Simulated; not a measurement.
Values are calculated unless marked as measured or tabulated.
All-electron atom: Pa in [Rn] 5f2 6d1 7s2.

Code: a radial shooting solver on a logarithmic mesh with Libxc functionals. Model: scalar-relativistic Kohn-Sham, r2SCAN, spin-polarised, spherical densities, finite nucleus; open shells are filled with parallel spins first (spin-orbit coupling, left out, can overturn this in heavy ions); meta-GGA in the generalised Kohn-Sham scheme; Fermi nuclear charge, rms radius 5.6995 fm.

Energy parts (eV):
| part | energy |
|---|---|
| total | -739981.89 |
| kinetic | 865378.43 |
| electron-nucleus | -1868811.18 |
| Hartree | 276049.11 |
| exchange-correlation | -12598.25 |

Orbitals (lengths in bohr, moments of r in powers of bohr; r(max) is where P^2 peaks):
| orbital | occ. | eigenvalue (eV) | <1/r> | r(max) |
|---|---|---|---|---|
| 1s up | 1 | -113017.3 | 120.2 | 0.008288 |
| 1s down | 1 | -113017.3 | 120.2 | 0.008288 |
| 2s up | 1 | -21079.86 | 28.35 | 0.04911 |
| 2s down | 1 | -21079.85 | 28.35 | 0.04911 |
| 2p up | 3 | -17585.29 | 23.82 | 0.04184 |
| 2p down | 3 | -17585.28 | 23.82 | 0.04184 |
| 3s up | 1 | -5316.462 | 10.47 | 0.1388 |
| 3s down | 1 | -5316.247 | 10.47 | 0.1388 |
| 3p up | 3 | -4339.910 | 9.190 | 0.1413 |
| 3p down | 3 | -4339.687 | 9.191 | 0.1413 |
| 3d up | 5 | -3473.923 | 8.528 | 0.1156 |
| 3d down | 5 | -3473.749 | 8.528 | 0.1156 |
| 4s up | 1 | -1353.057 | 4.558 | 0.3096 |
| 4s down | 1 | -1352.938 | 4.558 | 0.3096 |
| 4p up | 3 | -1032.688 | 4.027 | 0.3301 |
| 4p down | 3 | -1032.604 | 4.027 | 0.3301 |
| 4d up | 5 | -702.9062 | 3.635 | 0.3335 |
| 4d down | 5 | -702.8059 | 3.635 | 0.3335 |
| 4f up | 7 | -352.1723 | 3.285 | 0.2914 |
| 4f down | 7 | -351.9765 | 3.285 | 0.2915 |
| 5s up | 1 | -299.1264 | 2.033 | 0.6477 |
| 5s down | 1 | -298.4418 | 2.036 | 0.6471 |
| 5p up | 3 | -201.2090 | 1.759 | 0.7183 |
| 5p down | 3 | -200.2339 | 1.763 | 0.7175 |
| 5d up | 5 | -95.5098 | 1.455 | 0.8149 |
| 5d down | 5 | -94.2053 | 1.459 | 0.8137 |
| 5f up | 2 | -2.7029 | 0.8549 | 1.112 |
| 5f down | 0 | -1.0636 | 0.8500 | 1.108 |
| 6s up | 1 | -47.3343 | 0.8673 | 1.389 |
| 6s down | 1 | -45.9227 | 0.8646 | 1.390 |
| 6p up | 3 | -23.7286 | 0.6923 | 1.654 |
| 6p down | 3 | -22.3754 | 0.6912 | 1.654 |
| 6d up | 1 | -2.7352 | 0.4019 | 2.436 |
| 6d down | 0 | -1.5918 | 0.3761 | 2.474 |
| 7s up | 1 | -4.4951 | 0.3079 | 3.539 |
| 7s down | 1 | -3.8483 | 0.2855 | 3.731 |

The highest occupied level is 5f up at -2.703 eV. Spin moment in Bohr magnetons: 3. The spin density at the nucleus is 15.01 e/bohr^3 (1s 0.20, 2s -0.59, 3s -4.86, 4s 6.76, 5s -23.66, 6s 9.86, 7s 27.31). The electron density at the nucleus is 6.295e+06 e/bohr^3 (large components only).

Time and hardware: the calculation behind this took 0.29 s of wall time on one thread (processor not recorded).
